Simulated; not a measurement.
Results of a calculation; reference values are marked as such.
Fm2+, configuration [Rn] 5f12.

Level of theory: scalar-relativistic Kohn-Sham, PBE, spin-unpolarised, spherical densities, finite nucleus; Fermi nuclear charge, rms radius 5.89 fm (estimated from 0.836 A^(1/3) + 0.57 fm) (a radial shooting solver on a logarithmic mesh with Libxc functionals).

Energy parts (eV):
part                       energy
total                  -944018.10
kinetic                1153379.21
electron-nucleus      -2428335.35
Hartree                 345906.43
exchange-correlation    -14968.39

Orbitals (lengths in bohr, moments of r in powers of bohr):
orbital,occ.,eigenvalue (eV),<1/r>
1s,2,-142574.0,143.7
2s,2,-27562.66,33.95
2p,6,-22160.66,26.91
3s,2,-7149.787,12.40
3p,6,-5678.217,10.45
3d,10,-4561.175,9.593
4s,2,-1916.250,5.436
4p,6,-1437.190,4.666
4d,10,-1011.567,4.208
4f,14,-581.1195,3.869
5s,2,-450.4089,2.516
5p,6,-296.8317,2.136
5d,10,-151.2250,1.793
6s,2,-74.5946,1.060
6p,6,-39.6437,0.8081
5f,12,-19.7014,1.214

The highest occupied level is 5f at -19.701 eV. Summed over all electrons, <r^2> = 52.60 bohr^2, which gives a Langevin (diamagnetic) susceptibility term of -41.7 x 10^-6 cm^3/mol. The electron density at the nucleus is 1.368e+07 e/bohr^3 (large components only).

The run behind this took 0.19 s on one thread (processor not recorded).
